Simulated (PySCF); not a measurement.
Cl₂Ge, singlet, at a GFN2-xTB geometry.

PySCF was given this input:
```python
from pyscf import gto, scf, solvent

mol = gto.M(
    atom='''
Ge    0.03708706   -0.04229772    0.71659349
Cl    1.00471861    1.32222639   -0.65255028
Cl   -1.07452955   -1.24260715   -0.69633159
''',
    basis='def2-svp',
    verbose=4,
)

mf = scf.RHF(mol)
mf = mf.PCM()
mf.with_solvent.method = 'IEF-PCM'
mf.with_solvent.eps = 4.7113
mf.kernel()
```

### Question
Give the dipole moment at the level PySCF with HF/def2-SVP, IEF-PCM(chloroform).

### Answer
2.51 D

### Question
What Mulliken (on the basis functions themselves) charges in atom order does HF/def2-SVP, IEF-PCM(chloroform) give?

### Answer
Ge1 0.77, Cl2 -0.39, Cl3 -0.39

### Question
What HOMO energy does HF/def2-SVP, IEF-PCM(chloroform) give?

### Answer
-10.23 eV

### Question
Give the HOMO-LUMO gap at the level HF/def2-SVP, IEF-PCM(chloroform).

### Answer
10.63 eV
